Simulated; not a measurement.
Reactions of `C=C[Si](N)(O)Cl`.

Calculated with an electronic-structure code (gas phase, PBE0-D4/def2-TZVP geometries, no zero-point term in ΔE). CCSD(T)/CBS adds triple-zeta CCSD(T) − MP2 to the extrapolated MP2 energy (def2 sets, frozen cores). This one scheme is used for every species. Functionals use def2-TZVPP. B3LYP here is the variant with VWN-RPA as its local correlation; programs differ in this. For Ge outer-core shells are correlated without core-valence functions, which leaves a few kJ/mol of doubt a bond. Scalar relativity is left out up to krypton. Each species was taken in one conformer, which may not be the lowest.

```
                                                             reaction  B3LYP-D4 (kJ/mol)  B2PLYP (kJ/mol)  ωB97X-V (kJ/mol)  PBE-D4 (kJ/mol)
                    `C=C[Si](N)(O)Cl` + CH₄ → `C[Si](N)(O)Cl` + `C=C`                  4                2                 1                3
                     `C=C[Si](N)(O)Cl` + H₂O → `C=C[Si](N)(O)O` + HCl                 -4               -6                -3                4
`C=C[Si](N)(O)Cl` + `B[NH][GeH3]` → `B[N]([GeH3])C=C` + `N[SiH](O)Cl`                 41               41                42               37
                       `C=C[Si](N)(O)Cl` + H₂ → `C=C[SiH](O)Cl` + NH₃                 49               44                47               46
```

(1) Give the CCSD(T)/CBS values in the same order. (Estimate.)

Largest T1 diagnostic: 0.013, for `B[N]([GeH3])C=C`.

Results:

(1) The program gave: 2, -1, 42, 49 kJ/mol.

Wall-clock times of runs on species here (2 to 13 atoms): PBE-D4/def2-TZVPP single point (13 runs), 0.1 to 9.5 s each on 2 to 4 threads, plus one NVIDIA H100 GPU for 3 of the runs; PBE0-D4/def2-TZVP relaxation (13 runs), 0.15 to 54 s each on 2 to 4 threads, plus one NVIDIA H100 GPU for 3 of the runs. They ran on AMD EPYC 7R13 or Arm Neoverse V1 (where recorded). Some hosts and some GPUs were shared, and the program was a development build.
